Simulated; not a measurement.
## Match the barriers

Saddle point of CH₁₅FOSi₄, singlet (CH₁₂Si₄ ([CH3][Si]([SiH3])([SiH3])[SiH3]) + H₂O + HF → CH₁₀Si₃ ([CH3][SiH]([SiH3])[SiH3]) + SiH₄O ([OH][SiH3]) + HF; bonds formed: Si1–H8, Si2–O9; bonds broken: Si1–Si2, H8–O9), PBE0-D4/def2-TZVP structure:

Si1  (-0.326, 0.061, -0.418)
Si2  (-0.611, -0.331, 2.056)
Si3  (1.658, -0.745, -1.484)
Si4  (-2.085, -1.492, -0.582)
C5  (-0.931, 1.825, -0.659)
H6  (2.178, 1.256, 0.215)
F7  (2.283, 0.981, -1.205)
H8  (0.697, 0.406, 1.045)
O9  (1.868, 1.276, 1.187)
H10  (0.354, 0.000, 3.138)
H11  (-1.859, 0.441, 2.262)
H12  (-0.837, -1.796, 2.062)
H13  (0.991, -2.125, -1.609)
H14  (2.768, -1.206, -0.593)
H15  (1.822, -0.490, -2.941)
H16  (-3.214, -1.197, 0.342)
H17  (-2.576, -1.368, -1.983)
H18  (-1.588, -2.866, -0.335)
H19  (-1.788, 2.073, -0.031)
H20  (-1.225, 1.942, -1.706)
H21  (-0.122, 2.530, -0.464)
H22  (2.543, 0.823, 1.702)
(Å)

Computed with an electronic-structure code (basis: def2-TZVPP, with def2-QZVPP for the basis limit); correlated methods freeze the cores. B3LYP uses VWN-RPA correlation. Extrapolation: Hartree–Fock as exp(−7.88 √X), correlation as X^−2.97. Four methods, as single points on the PBE0-D4 structures, gave these electronic barriers from the start structure: 1.366, 2.218, 2.402, 3.345 eV.

**Question.** The methods were, in alphabetical order, B3LYP-D4, CCSD(T), HF, SPW92. Which gave which? (Judge from chemistry; the calculation decides.)

**Answer.** The calculation gives: SPW92 1.366; B3LYP-D4 2.218; CCSD(T) 2.402; HF 3.345 eV. For comparison, CCSD(T) at an estimated basis limit (MP2 extrapolated from triple and quadruple zeta, plus CCSD(T) − MP2 in triple zeta) gives 2.332 eV.

T1 diagnostic: at most 0.015.

Labels in which every atom is bracketed show which atoms are joined, not bond orders.

For scale, one of the runs: CCSD(T)/def2-TZVPP, 471 basis functions, launched by `dft run in.yaml --threads 4 --pin off --events-out ev --progress --plain --max-ram 46080MiB --backend cuda --devices 0, --max-vram 37GiB`. The run took 32 s on 4 CPU threads of an AMD EPYC 7R13 and a share of one NVIDIA H100 (shared host), with 1.1 GiB of host memory at its peak.
